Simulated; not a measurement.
Reaction (ligand exchange at the Al–N bond): `[AlH2][N]([SiH3])[SiH3]` + `C=C=N` → `C=C=[N][AlH2]` + `[SiH3]N[SiH3]`

Isolated molecules relaxed with PBE0-D4/def2-TZVP; ΔE leaves out vibrations. CBS: MP2 limit from def2 TZ/QZ plus the TZ coupled-cluster correction, frozen cores. This one scheme is used for every species. Functionals use def2-TZVPP. One conformer a species, not always the lowest.

```
         level  ΔE (kJ/mol)
          PBE0        -20.4
CCSD/CBS(def2)        -15.7
```

What does CCSD(T)/CBS give? (Estimate.)

Computed: -12.6 kJ/mol. The listed levels differ from it by -7.8, -3.1 kJ/mol.

Largest T1 diagnostic among the species: 0.015.

In def2-TZVPP, CCSD(T) changes the Hartree–Fock value by +23.2 kJ/mol (the triples alone add +3.1 kJ/mol) and MP2 changes it by +17.8 kJ/mol. The D4 term adds +8.4 kJ/mol with B3LYP and +4.5 kJ/mol with PBE0; it sums over pairs of atoms, weighted by their polarisabilities, and B3LYP, whose exchange is more repulsive, gets the larger term. Leaving LDA and LC-ωPBE aside and taking each functional with its dispersion term where it has one, the values, not all of them listed here, spread over 10.7 kJ/mol, from B2PLYP to revPBE-D4. LDA lies +4.2 kJ/mol from PBE without D4.

B3LYP here is the variant with VWN-RPA as its local correlation; programs differ in this.

CCSD(T)/CBS has its own doubt, a few kJ/mol and more with outer-core shells, so smaller differences from it don't rank the levels.

Wall times of runs on species here (6 to 12 atoms): revPBE-D4/def2-TZVPP single point (4 runs), 0.5 to 3.1 s each; PBE0-D4/def2-TZVPP single point (4 runs), 0.6 to 4.3 s each; PBE0-D4/def2-TZVP relaxation (4 runs), 7.5 to 63 s each; PBE0-D4/def2-TZVP vibrational analysis (4 runs), 15 s to 2.8 min each. They ran on 2 to 4 threads of Arm Neoverse V2 or Intel Xeon 6975P-C (where recorded). Some hosts were shared, so the times are rough. The program was a development build.
